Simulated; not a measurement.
Reactions of ClH8N3Si2 (`N[SiH2]N[SiH](N)Cl`).

Gas-phase electronic energies from the program, PBE0-D4/def2-TZVP geometries. CCSD(T)/CBS is the MP2 limit (def2-TZVPP, def2-QZVPP) plus CCSD(T) − MP2 in def2-TZVPP, frozen cores. This one scheme is used for every species. DFT in def2-TZVPP. Elements past krypton have def2 core potentials. For Ge, Te outer-core shells are correlated without core-valence functions, which leaves a few kJ/mol of doubt a bond. Scalar relativity is left out up to krypton. One conformer a species, not always the lowest.

| reaction | CCSD(T)/CBS(def2) (kJ/mol) |
| --- | --- |
| `N[SiH2]N[SiH](N)Cl` + SiH₄ → `N[SiH3]` + `N[SiH](Cl)N[SiH3]` | ? |
| `N[SiH2]N[SiH](N)Cl` + `C=C(F)[SiH3]` → `C=C(F)[SiH2]N` + `N[SiH](Cl)N[SiH3]` | 15 |
| `N[SiH2]N[SiH](N)Cl` + `FC1C[SiH2]S1` → `N[Si@H](F)N[Si@@H](N)Cl` + `C1CS[SiH2]1` | ? |
| `N[SiH2]N[SiH](N)Cl` + `C#N` → `N[SiH](Cl)N[SiH3]` + `N#CN` | 117 |
| `N[SiH2]N[SiH](N)Cl` + `BN(C)[SiH3]` → `BN(C)[SiH2]N` + `N[SiH](Cl)N[SiH3]` | 9 |
| `N[SiH2]N[SiH](N)Cl` + `[SiH3][S][GeH3]` → `N[SiH2][S][GeH3]` + `N[SiH](Cl)N[SiH3]` | 11 |
| `N[SiH2]N[SiH](N)Cl` + `N=C(F)S` → `N=C(F)S[SiH2]N` + `N[SiH](N)Cl` | ? |
| `N[SiH2]N[SiH](N)Cl` + `CO[SiH](N)O` → `CO[SiH](N)Cl` + `N[SiH2]N[SiH](N)O` | -2 |
| `N[SiH2]N[SiH](N)Cl` + `FC[TeH]` → `N[SiH2]C(F)[TeH]` + `N[SiH](N)Cl` | 74 |
| `N[SiH2]N[SiH](N)Cl` + `N[SiH](O)O` → `N[Si@H](Cl)O[Si@@H](N)O` + `N[SiH2]N` | -47 |

(1) Fill in the missing values. (An estimate is asked.)

Largest T1 diagnostic: 0.014, for `C#N`.

Answers

(1) Computed: `N[SiH2]N[SiH](N)Cl` + SiH₄ → `N[SiH3]` + `N[SiH](Cl)N[SiH3]`: +26.0 kJ/mol; `N[SiH2]N[SiH](N)Cl` + `FC1C[SiH2]S1` → `N[Si@H](F)N[Si@@H](N)Cl` + `C1CS[SiH2]1`: -227.0 kJ/mol; `N[SiH2]N[SiH](N)Cl` + `N=C(F)S` → `N=C(F)S[SiH2]N` + `N[SiH](N)Cl`: +7.6 kJ/mol.

Wall times of runs on species here (3 to 15 atoms): PBE0-D4/def2-TZVPP single point (26 runs), 0.3 to 11 s each on 2 to 4 threads, plus one NVIDIA H100 GPU for 4 of the runs; PBE0-D4/def2-TZVP vibrational analysis (17 runs), 3.6 s to 6.4 min each on 2 to 4 threads. They ran on various AMD EPYC, Arm Neoverse and Intel Xeon processors (where recorded). Some hosts and some GPUs were shared, and the program was a development build.
